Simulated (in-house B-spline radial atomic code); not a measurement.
Inner levels of thorium as electrons are removed. A shift is the extra binding of the orbital against the neutral atom ([Rn] 6d2 7s2). The density at the nucleus is averaged over the nuclear charge. Computed with a B-spline radial code for spherical atoms: Dirac-Hartree-Fock, average of the configuration, finite nuclei.

```
  ion  configuration  shift of 1s1/2 (eV)  radius of 1s1/2 (bohr)  Σ<r²> (bohr²)  change of density at nucleus (bohr⁻³)
Th76+   [Ne] 3s2 3p2              7178.71                0.014095        0.12245                               -23182.1
Th77+   [Ne] 3s2 3p1              7440.63                0.014093       0.098574                               -23500.5
Th78+       [Ne] 3s2               7704.7                0.014091       0.075073                               -23845.8
Th79+       [Ne] 3s1              7964.13                 0.01409       0.052089                                -108683
Th80+   [He] 2s2 2p6              8225.39                0.014089       0.029408                                -194884
Th81+   [He] 2s2 2p5              8840.29                0.014081       0.025674                                -197742
Th82+   [He] 2s2 2p4              9460.64                0.014073        0.02202                                -200751
Th83+   [He] 2s2 2p3              10086.5                0.014065       0.018446                                -203914
Th84+   [He] 2s2 2p2              10717.8                0.014056        0.01495                                -207236
Th85+   [He] 2s2 2p1              11354.6                0.014048       0.011528                                -210721
Th86+       [He] 2s2              11996.9                0.014039      0.0081808                                -214374
Th87+       [He] 2s1              12595.7                0.014038      0.0043371                                -541582
Th88+            1s2              13198.5                0.014032      0.0005507                                -874192
Th89+            1s1              15060.3                0.013956     0.00027232                           -2.72055e+06
```

Time and hardware: 15 timed runs behind this needed 0.12 to 2 s of wall time each (median 0.38 s), on one thread (processor not recorded).
